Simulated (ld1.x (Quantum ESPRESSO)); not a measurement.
## Pseudopotential generation for Pt (Z = 78): PAW, PBE, scalar-relativistic.

ld1.x (Quantum ESPRESSO) 7.5 input, shortened:

```
&input
   title='Pt', zed=78., rel=1, dft='PBE', iswitch=3,
   config='[Xe] 4f14 5d9 6s1 6p0'
 /
 &inputp
   pseudotype=3, lpaw=.true., tm=.true., lloc=-2, rcloc=1.45,
   nlcc=.true., new_core_ps=.true.,
   which_augfun='BESSEL', rmatch_augfun=1.35
 /
6
6S  1  0   1.00   0.00  1.70  2.05  0.0
6S  1  0   0.00   1.55  1.70  2.05  0.0
5P  2  1   6.00   0.00  1.45  1.65  0.0
6P  3  1   0.00   0.00  1.45  1.65  0.0
5D  3  2   9.00   0.00  1.55  1.85  0.0
5D  3  2   0.00   0.80  1.55  1.85  0.0
 &test
   configts(1)='5p6 5d9 6s1 6p0'
 /
```

All-electron outer shells of the reference configuration (PBE, scalar-relativistic, ld1.x):

| shell | level (eV) | outermost node (bohr) | outermost maximum (bohr) |
| --- | --- | --- | --- |
| 5s | -101.82 | 0.49 | 0.87 |
| 4f | -70.08 | – | 0.38 |
| 5p | -56.02 | 0.53 | 0.98 |
| 5d | -6.14 | 0.57 | 1.26 |
| 6s | -5.66 | 1.14 | 2.38 |
| 6p | -0.84 | 1.36 | 3.69 |

Problem. Is a potential produced?

Solution. No. ld1.x (Quantum ESPRESSO) 7.5 stopped with "run_pseudo: Errors in PS-KS equation": the pseudo-atom solver did not find the valence states with the expected number of nodes, which is the usual sign of a ghost state. Before that it printed "Warning: n=1, l=0 expected 0 nodes, found 1".

The run behind this lasted 1.2 s of wall time on one thread (processor not recorded).
